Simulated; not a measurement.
Results of a calculation; reference values are marked as such.
These are the eigenvalues of the occupied orbitals of an atom or ion with whole-number occupations (eV). Level of theory: scalar-relativistic Kohn-Sham, PBE, spin-polarised, spherical densities, finite nucleus; Fermi nuclear charge, rms radius of each element as measured or else 0.836 A^(1/3) + 0.57 fm (a radial shooting solver on a logarithmic mesh with Libxc functionals).

1s up: -201827.7
1s down: -201827.7
2s up: -41462.05
2s down: -41462.05
2p up: -30732.38
2p down: -30732.38
3s up: -11163.14
3s down: -11163.13
3p up: -8308.520
3p down: -8308.514
3d up: -6640.190
3d down: -6640.186
4s up: -3218.749
4s down: -3218.741
4p up: -2296.002
4p down: -2295.994
4d up: -1661.836
4d down: -1661.829
4f up: -1082.135
4f down: -1082.127
5s up: -850.8472
5s down: -850.8336
5p up: -542.4766
5p down: -542.4643
5d up: -309.9621
5d down: -309.9455
6s up: -162.2850
6s down: -162.2474
5f up: -98.3482
5f down: -98.3246
6p up: -77.4225
6p down: -77.3955
6d up: -17.1535
6d down: -16.9285
7s up: -15.7030
7s down: -14.9808
7p up: -3.6285

Which element is it, and in what charge state? The configuration may be excited. Open shells, if any, are filled with parallel spins first.

Answer. Z = 114, flerovium, charge 0: Fl in [Rn] 5f14 6d10 7s2 7p2. The list shows which subshells hold electrons but not how many an open one holds; the 1s level, -7417 hartree, gives Z - s = 121.8 by -(Z - s)^2/2, which with screening and relativity narrows Z to a few neighbours, and the depths of the outer levels then fix element, charge and occupations together.

The calculation behind this took 0.52 s on one thread of Arm Neoverse N1. The host was shared with other jobs, which can slow a run.
